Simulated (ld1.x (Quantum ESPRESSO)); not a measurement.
Pseudopotential generation for Ag: PAW, PBE, scalar-relativistic.

- Element: silver
- Generator: ld1.x (Quantum ESPRESSO) 7.5
- Type: PAW
- Functional: PBE
- Relativity: scalar-relativistic
- Frozen core: [Kr]
- Valence charge: 11
- Reference configuration: 4d9 5s0 5p0 (charge +2)
- Partial waves: 5s (bound, empty): rcut 1.70, rcutus 1.85 bohr; 5s channel at -1.05 Ry: rcut 1.70, rcutus 1.85 bohr; 5p (bound, empty): rcut 2.35, rcutus 3.05 bohr; 5p channel at 1.3 Ry: rcut 2.35, rcutus 3.05 bohr; 4d (bound): rcut 1.25, rcutus 1.35 bohr; 4d channel at -0.65 Ry: rcut 1.25, rcutus 1.35 bohr
- Local potential: all-electron potential smoothed inside 2.10 bohr (lloc = -1)
- Core correction: a·sin(br)/r model core inside 1.40 bohr
- Augmentation charge: PSQ, inside the norm-conserving radii

All-electron outer shells of the reference configuration (PBE, scalar-relativistic, ld1.x):

| shell | level (eV) | outermost node (bohr) | outermost maximum (bohr) |
| --- | --- | --- | --- |
| 4p | -80.98 | 0.44 | 0.87 |
| 4d | -28.89 | 0.43 | 1.03 |
| 5s | -20.79 | 1.09 | 2.23 |
| 5p | -14.35 | 1.22 | 2.68 |

Results:

* Configuration tests: 3 of 7 tests not solved or not reliable; not counted: 4d10 5s1 5p0 (solver errors, printed error -843 eV); 4d10 5s0.5 5p0 (solver errors, printed error -939 meV); 4d9 5s1 5p1 (solver errors, printed error -3.4 eV)
* Lowest eigenvalue of the overlap operator: -0.10 (s channel); it is negative, so in a basis up to 400 Ry S is not positive definite and the file is unfit for use
* Density cutoff estimated by the generator: 274 Ry

The ghost test of this file was not conclusive. Its overlap operator is not positive definite in a basis up to 400 Ry (lowest eigenvalue s -0.10), so the file is unfit for use: the generalised eigenproblem breaks down once the basis is large enough, and its test numbers describe a broken file.

Generation and tests took about 3.5 s on one core of a shared server CPU.
